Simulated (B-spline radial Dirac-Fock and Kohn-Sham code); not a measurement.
Core and valence levels of Os⁶⁺

System: osmium as Os⁶⁺, [Xe] 4f14 5d2, inside a Watson sphere of charge -6 and radius 3 Å (a model of the Madelung potential; inside it an electron's potential energy is raised by 28.8 eV); nuclear rms radius 5.4126 fm (A = 192).

Model: Dirac-Fock (average of configuration) total-energy differences with a finite nucleus, the Breit interaction including its frequency dependence, and self-energy and vacuum-polarisation corrections. Program: an atomic code on a B-spline grid. No correlation. Energies are counted from the vacuum level.

All terms are in eV, carry their sign (relaxation lowers the binding energy) and add up to the binding energy; ⟨r⟩ is the mean radius of the orbital in the initial state.

```
  subshell  −ε (Koopmans)  relaxation    Gaunt  retardation  self-energy  vacuum polarisation  binding energy  ⟨r⟩ (bohr)
    K (1s)        74404.1      -87.01  -275.74        25.35      -163.47                31.94         73935.2       0.018
   L1 (2s)        13141.5      -51.00   -30.44         2.17       -23.85                 4.38         13042.7       0.074
L2 (2p1/2)        12556.8      -55.61   -52.34         5.55        -0.33                 0.22         12454.3       0.061
L3 (2p3/2)        11022.6      -52.28   -35.68         7.66        -1.81                -0.16         10940.4       0.070
   M1 (3s)         3162.1      -27.64    -5.49         0.35        -5.49                 0.98          3124.8       0.193
M2 (3p1/2)         2902.0      -28.72    -9.73         0.90        -0.19                 0.05          2864.3       0.183
M3 (3p3/2)         2562.5      -26.93    -6.31         1.44        -0.45                -0.04          2530.2       0.198
M4 (3d3/2)         2132.8      -29.76    -4.18         0.37         0.39                -0.05          2099.5       0.174
M5 (3d5/2)         2059.9      -29.12    -2.82         0.41         0.19                -0.05          2028.6       0.178
   N1 (4s)          742.2      -10.03    -1.12         0.07        -1.33                 0.24           730.1       0.432
N2 (4p1/2)          632.0       -9.89    -2.03         0.19        -0.02                 0.01           620.3       0.436
N3 (4p3/2)          551.4       -8.77    -1.19         0.31        -0.09                -0.01           541.7       0.468
N4 (4d3/2)          370.3       -8.53    -0.55         0.05         0.10                -0.01           361.4       0.482
N5 (4d5/2)          355.2       -8.16    -0.27         0.05         0.06                -0.01           346.9       0.493
N6 (4f5/2)          124.3       -7.41     0.15        -0.05         0.07                -0.01           117.0       0.543
N7 (4f7/2)          121.3       -7.21     0.26        -0.04         0.05                -0.01           114.4       0.550
   O1 (5s)          157.2       -1.39    -0.18         0.01        -0.25                 0.04           155.4       1.001
O2 (5p1/2)          118.9       -1.23    -0.30         0.03         0.00                 0.00           117.4       1.075
O3 (5p3/2)          105.2       -1.00    -0.16         0.05        -0.01                 0.00           104.1       1.153
 O4,5 (5d)          55.59       -0.49    -0.01         0.00         0.01                 0.00           55.10       1.443
```

For the deepest level, K (1s), the Breit terms make up -0.339 % of the binding energy, QED -0.178 % and orbital relaxation -0.118 %.

Spin-orbit splittings: 2p 1513.9 eV, 3p 334.1 eV, 3d 70.98 eV, 4p 78.62 eV, 4d 14.55 eV, 4f 2.68 eV, 5p 13.37 eV.

Values without a named source are computed, but for edge energies of neutral atoms, which are taken from tables.
